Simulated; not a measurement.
```yaml
crystal:
  periodic: [false, false, false]
  atoms:
    - {symbol: B, position_ang: [0.093852, -2.219569, 0.442522]}
    - {symbol: C, position_ang: [0.271197, -0.309205, 0.412609]}
    - {symbol: O, position_ang: [1.562010, -1.036510, 0.112664]}
    - {symbol: C, position_ang: [-0.464601, 0.434978, -0.778030]}
    - {symbol: C, position_ang: [-0.790658, 2.116879, -0.531968]}
    - {symbol: F, position_ang: [-0.782991, 2.431041, 0.552091]}
    - {symbol: H, position_ang: [-0.494085, -2.351106, -0.345572]}
    - {symbol: H, position_ang: [0.206127, -2.313705, 1.467893]}
    - {symbol: H, position_ang: [0.333432, 0.462797, 1.316829]}
    - {symbol: H, position_ang: [2.118831, -0.948210, 0.624143]}
    - {symbol: H, position_ang: [-0.611303, 0.242893, -1.653060]}
    - {symbol: H, position_ang: [-1.304649, 2.162244, -1.195758]}
basis:
  gaussian: {orbitals: aug-pcseg-2}
hamiltonian: {xc: {name: revPBE}, dispersion: d4}
output: {forces: true}
```

```sh
$ dft run in.yaml --threads 4 --pin off --events-out ev --progress --plain --max-ram 10444MiB
```

It prints (some lines left out):

```
Functional definition: revPBE
  name "revPBE"
  cite "Zhang & Yang, Phys. Rev. Lett. 80, 890 (1998) doi:10.1103/PhysRevLett.80.890"
  cite "Perdew, Burke & Ernzerhof, Phys. Rev. Lett. 77, 3865 (1996) doi:10.1103/PhysRevLett.77.3865"
  parameter kappa = 1.245
  parameter beta = 0.06672455060314922
  exchange = pbe_x(kappa = kappa, mu = beta*pi^2/3)
  correlation = pbe_c(beta = beta)
1564 factors; their error is unknown
mean field evaluation 1: about -8619.2780 eV, gradient 8.6e1 eV
mean field evaluation 2: about -8501.8861 eV, gradient 2.0e2 eV
mean field evaluation 4: about -8631.9200 eV, gradient 4.0e1 eV
mean field evaluation 8: about -8636.6561 eV, gradient 1.1e0 eV
mean field evaluation 16: about -8636.5866 eV, gradient 9.8e-3 eV
mean field -8636.58655855 eV, -317.3887019382 hartree, gradient 1.4e-5 eV, S^2 0.000000; 0 other end points of the search recorded, 0 dependent functions left out
the calculation of the forces begins
reference -8636.58665667 eV, -317.3887055438 hartree; 23, 23 occupied and 391, 391 virtual orbitals, 1564 factors
Total energy: -8637.30496930 eV, -317.4151030462 hartree
Atom 0 at     0.093852    -2.219569     0.442522 Å, force     4.084883     6.347226     2.063547 eV/Å
Atom 1 at     0.271197    -0.309205     0.412609 Å, force    -2.138291     0.792476    -1.101098 eV/Å
Atom 2 at     1.562010    -1.036510     0.112664 Å, force   -17.098745    -2.929172   -16.184960 eV/Å
Atom 3 at    -0.464601     0.434978    -0.778030 Å, force     3.430733     7.030530    13.332082 eV/Å
Atom 4 at    -0.790658     2.116879    -0.531968 Å, force    12.463446   -15.233941    -1.420001 eV/Å
Atom 5 at    -0.782991     2.431041     0.552091 Å, force    -0.329608     6.464891    14.787650 eV/Å
Atom 6 at    -0.494085    -2.351106    -0.345572 Å, force    -3.970158    -1.965882    -6.688147 eV/Å
Atom 7 at     0.206127    -2.313705     1.467893 Å, force     0.756978    -1.651492     5.304246 eV/Å
Atom 8 at     0.333432     0.462797     1.316829 Å, force     0.244538    -1.991679    -1.519394 eV/Å
Atom 9 at     2.118831    -0.948210     0.624143 Å, force    15.928877     2.591756    15.445463 eV/Å
Atom 10 at    -0.611303     0.242893    -1.653060 Å, force    -1.290026    -3.105698   -10.201848 eV/Å
Atom 11 at    -1.304649     2.162244    -1.195758 Å, force   -12.082626     3.650984   -13.817540 eV/Å
Dipole moment:     0.129003     0.262072     0.165232 e Å
```

It took 6 s on 4 threads of an Arm Neoverse V2 on a shared host, with 0.74 GiB of host memory at the peak.
